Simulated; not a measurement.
Results of a calculation; reference values are marked as such.
Problem. The mean radii <r> (bohr) of the occupied orbitals of an atom or ion are listed with their occupations. Level of theory: Dirac Kohn-Sham, LB94 model potential, spin-unpolarised, spherical densities, finite nucleus; Fermi nuclear charge, rms radius of each element as measured or else 0.836 A^(1/3) + 0.57 fm (a radial shooting solver on a logarithmic mesh with Libxc functionals).

orbital  occ.      <r>
1s1/2       2  0.01479
2s1/2       2  0.06138
2p1/2       2  0.04998
2p3/2       4  0.05955
3s1/2       2   0.1591
3p1/2       2   0.1498
3p3/2       4   0.1668
3d3/2       4   0.1443
3d5/2       6   0.1494
4s1/2       2   0.3380
4p1/2       2   0.3352
4p3/2       4   0.3655
4d3/2       4   0.3579
4d5/2       6   0.3665
4f5/2       6   0.3423

Name the element and its charge. Open shells, if any, fill j = l - 1/2 first.

Solution. Z = 87, francium, charge +35: Fr35+ in [Kr] 4d10 4f6. The 1s radius gives Z: for a bare nucleus <r> = (2 gamma + 1)/(2Z) with gamma = sqrt(1 - (Z/c)^2), 0.01463 bohr for Z = 87, and screening makes it slightly larger (0.01479 here). The occupations add up to 52, and the charge is Z minus that.

The calculation behind this needed 0.21 s of wall time on one thread (processor not recorded).
